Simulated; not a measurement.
Geometry (Å), basis def2-TZVPPD:
```xyz
1

H      0.00000     0.00000     0.00000
```

Output of a run of the program:

```
Functional definition: HF
integrals: 0.00 GiB planned
80 factors; integrals over basis functions are off by at most 2.5e-4 eV
mean field: 0.03 GiB planned
mean field evaluation 1: about -12.6838 eV, gradient 1.2e0 eV
mean field evaluation 2: about -12.6836 eV, gradient 1.2e0 eV
mean field evaluation 4: about -12.6941 eV, gradient 1.0e-2 eV
mean field evaluation 8: about -12.6838 eV, gradient 1.2e0 eV
mean field -12.69407569 eV, -0.4664986772 hartree, gradient 6.2e-7 eV, S^2 0.000000; 0 other end points of the search recorded, 0 dependent functions left out
reference -12.69407569 eV, -0.4664986772 hartree; 1, 1 occupied and 16, 16 virtual orbitals, 80 factors
second order -0.69359827 eV of doubles, -0.00000000 eV of singles
coupled cluster: 0.03 GiB planned
cycle   1  -0.85264139 eV  change   -1.6e-1 eV  update   3.8e-2
cycle   2  -0.93274089 eV  change   -8.0e-2 eV  update   1.3e-2
cycle   3  -0.93510817 eV  change   -2.4e-3 eV  update   1.2e-3
cycle   4  -0.93543224 eV  change   -3.2e-4 eV  update   2.3e-4
cycle   5  -0.93535439 eV  change    7.8e-5 eV  update   3.5e-5
cycle   6  -0.93535533 eV  change   -9.4e-7 eV  update   3.5e-6
cycle   7  -0.93535782 eV  change   -2.5e-6 eV  update   9.2e-7
perturbative correction -0.00000000 eV, -0.0000000000 hartree
Total energy: -13.62943351 eV, -0.5008724430 hartree
```

Problem. Write an input that produces this run.

Solution. One answer among several that fit: 
Input:
```yaml
crystal:
  periodic: [false, false, false]
  atoms:
    - {symbol: H, position_ang: [0.00000000, 0.00000000, 0.00000000]}
basis:
  gaussian:
    orbitals: def2-TZVPPD.json
total_charge: -1
magnetization: {spin_polarized: false}
correlation: {method: ccsd_t, electrons: outside_noble_gas}
scf: {lower_state_search: full}
```
A basis named .json is the Basis Set Exchange file of that set.
